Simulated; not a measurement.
Reactions of CH$_{6}$Cl$_{2}$Si$_{2}$, SMILES `C[SiH2][SiH](Cl)Cl`.

Program: an electronic-structure code. Geometries: PBE0-D4/def2-TZVP. ΔE: electronic, gas phase. CCSD(T)/CBS adds triple-zeta CCSD(T) − MP2 to the extrapolated MP2 energy (def2 sets, frozen cores). This one scheme is used for every species. DFT in def2-TZVPP. For Ge, Se outer-core shells are correlated without core-valence functions, which leaves a few kJ/mol of doubt a bond. Scalar relativity is left out up to krypton. One conformer a species, not always the lowest.

```csv
reaction,ωB97X-V (kcal/mol),MP2/CBS(def2) (kcal/mol),PBE0-D4 (kcal/mol)
`C[SiH2][SiH](Cl)Cl` + CH₄ → `C[SiH2][SiH](C)Cl` + HCl,24.1,25.3,23.9
`C[SiH2][SiH](Cl)Cl` → `[SiH3]C([SiH3])(Cl)Cl`,82.6,82.9,84.9
`C[SiH2][SiH](Cl)Cl` + H₂O → `C[SiH2][SiH](O)Cl` + HCl,0.0,2.1,1.7
`C[SiH2][SiH](Cl)Cl` → `[SiH3]C[SiH](Cl)Cl`,-3.2,-5.2,-1.4
`C[SiH2][SiH](Cl)Cl` + `O[SiH2]O` → `O[SiH2]O[SiH](Cl)Cl` + `C[SiH3]`,-29.8,-31.3,-26.3
`C[SiH2][SiH](Cl)Cl` → `Cl[SiH2]Cl` + `C[SiH]`,59.5,60.3,61.5
`C[SiH2][SiH](Cl)Cl` + `B[SeH]` → `B[Se][SiH2]C` + `Cl[SiH2]Cl`,-12.9,-16.7,-11.8
`C[SiH2][SiH](Cl)Cl` + `S[SiH](Cl)Cl` → `C[SiH2]S[SiH](Cl)Cl` + `Cl[SiH2]Cl`,-16.1,-19.5,-15.0
`C[SiH2][SiH](Cl)Cl` + H–F → `F[SiH](Cl)Cl` + `C[SiH3]`,-34.2,-33.8,-29.7
`C[SiH2][SiH](Cl)Cl` + GeH₄ → `C[SiH2][GeH3]` + `Cl[SiH2]Cl`,-2.4,-3.6,-1.9
```

Q: Give the CCSD(T)/CBS values in the same order. (Estimate.)

A: the program gave: 24.0, 82.2, 1.0, -3.8, -30.3, 56.8, -14.4, -16.9, -33.2, -3.3 kcal/mol.

Largest T1 diagnostic: 0.013, for `B[SeH]`.

Wall times of runs on species here (2 to 14 atoms): PBE0-D4/def2-TZVPP single point (21 runs), 0.15 to 8.5 s each on 2 to 4 threads, plus one NVIDIA H100 GPU for 3 of the runs; PBE0-D4/def2-TZVP vibrational analysis (16 runs), 0.8 s to 4 min each on 2 to 4 threads. They ran on various AMD EPYC and Arm Neoverse processors (where recorded). Some hosts and some GPUs were shared, so the times are rough. The program was a development build.
